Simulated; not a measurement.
Harmonic frequencies (cm⁻¹) at PBE0-D4/def2-TZVP from the program: 56, 107, 124, 244, 365, 452, 512, 544, 624, 626, 773, 863, 914, 931, 943, 953, 1073, 1605, 2215, 2232, 2240, 2414, 3565, 3670.

Each molecule was computed in one conformer, which needn't be the lowest.

Problem. Which molecule is it?
A. `[SiH3][As]1C[SiH2]1`
B. `C[C](=O)[GaH2]`
C. `NPS[SiH3]`
D. `[SiH3]NPS`

Solution. C.

Wall times of runs on species here: PBE0-D4/def2-TZVP vibrational analysis (4 runs), 2.6 to 3.3 min each. They ran on 2 to 4 threads of Arm Neoverse V2 or Intel Xeon Platinum 8375C. Shared hosts; development build.
